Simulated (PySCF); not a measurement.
Gas-phase equilibrium of 1 mol NF3, 4 mol H2O at 1000 K and 1.01 bar, among 26 species (NH, O2, F2, N2, O, NO, F, HO2, HOF, H2O, H, FO, H2O2, O3, HF, H2, N2H2, NH2OH, N, N2O, NH3, F2O, NO2, NF3, NH2, OH). Only gases are allowed; each row takes one source of thermochemistry for all species, and Cantera finds the minimum.

Computed with PySCF (xtb for GFN2) and rigid-rotor harmonic-oscillator thermochemistry at 1 bar. 'Table' is the NASA 1993 thermochemical table (part measured, part estimated). † marks an energy on the PBE0/def2-TZVP geometry and frequencies; other levels use their own. CCSD(T) freezes the core. 6-31G* has spherical d functions here. Open shells (unrestricted) among the columns below: O2 (multiplicity 3), O (multiplicity 3, electronic degeneracy 9), NO2 (multiplicity 2), OH (multiplicity 2, electronic degeneracy 4); the rest are closed-shell singlets. GFN2 has no spin-polarisation term. Spin-orbit splitting is ignored; it lowers the true energy and changes the entropy of O, OH. CCSD(T) isn't extrapolated to the basis-set limit. The harmonic model lacks anharmonicity and excited electronic states, which grow with temperature; levels with a mode under 35 cm⁻¹ are left out. The table's entry may be an old estimate for OH (not checked at source).

Molecules larger than those listed are left out. Also missing: (HF)n, which can matter at low temperature or high pressure. Table species left out: FO2, HNO, HNO2, HNO3, H2F2, H3F3, H4F4, NF, NF2, NO3, N2H4.

Mole fractions:

```tsv
thermochemistry	x HF	x H2O	x O	x O2	x NO2	x N2	x N2O	x OH
table	0.44	0.37	5.2e-11	0.11	2.8e-7	0.074	1.8e-10	1.9e-7
CCSD(T)/def2-TZVPP†	0.44	0.37	3.4e-10	0.11	7.9e-8	0.074	5.4e-11	5.1e-7
GFN2-xTB	0.47	0.39	<1e-12	2.4e-9	0.11	2.3e-11	0.026	4.8e-12
HF/6-31G*	0.41	0.33	0.17	0.015	<1e-12	0.068	<1e-12	0.012
PBE/def2-TZVP†	0.44	0.37	<1e-12	0.11	8.8e-5	0.074	1.3e-7	4.1e-8
PBE0/def2-SVP†	0.44	0.37	1.1e-11	0.11	6.5e-6	0.074	1.2e-8	2.0e-7
ωB97X-V/def2-TZVP†	0.44	0.37	1.3e-11	0.11	1.6e-7	0.074	9.0e-11	2.4e-7
```
The most sensitive of these is O: it spans a factor of 10^11.2 over these rows; at this temperature one factor of ten is RT ln 10 = 19 kJ/mol.
